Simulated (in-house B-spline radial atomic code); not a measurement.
The outermost shell (largest non-relativistic mean radius) with and without relativity; Dirac values are averaged over j. Computed with an all-electron radial atomic-structure program (B-spline basis): non-relativistic Hartree-Fock and Dirac-Hartree-Fock, averages of the configuration (point nuclei without relativity, finite nuclei with it).

For ions that NIST doesn't list, the configuration is carried over from the isoelectronic series.

```
 ion           configuration  outermost shell  radius non-relativistic (bohr)  radius Dirac (bohr)  radius change (%)  level non-relativistic (eV)  level Dirac (eV)  spin-orbit splitting (eV)
Ar4+            [Ne] 3s2 3p2               3p                          1.3449               1.3436          -0.093994                      -73.221           -73.245                    0.26767
Ba4+       [Kr] 4d10 5s2 5p4                ?                               ?                    ?                  ?                            ?                 ?                          ?
Os4+           [Xe] 4f14 5d4                ?                               ?                    ?                  ?                            ?                 ?                          ?
Rn4+  [Xe] 4f14 5d10 6s2 6p2               6p                          2.1763               2.0977            -3.6132                      -48.380           -49.802                     5.3028
Ra4+  [Xe] 4f14 5d10 6s2 6p4               6p                          2.0124               1.9393            -3.6367                      -53.784           -55.429                     7.0418
Ts4+  [Rn] 5f14 6d10 7s2 7p1               7p                          2.5326               2.3336            -7.8598                      -41.475           -44.878                     12.135
```

Fill in the row of Ba4+.

outermost shell: 5p; radius non-relativistic (bohr): 1.8124; radius Dirac (bohr): 1.7893; radius change (%): -1.2735; level non-relativistic (eV): -59.005; level Dirac (eV): -59.537; spin-orbit splitting (eV): 2.5409.

Fill in the row of Os4+.

outermost shell: 5d; radius non-relativistic (bohr): 1.514; radius Dirac (bohr): 1.5337; radius change (%): 1.3045; level non-relativistic (eV): -56.011; level Dirac (eV): -54.553; spin-orbit splitting (eV): 1.2944.

Time and hardware: 12 timed runs behind this needed 0.03 to 1.9 s of wall time each (median 0.46 s), on one thread (processor not recorded).
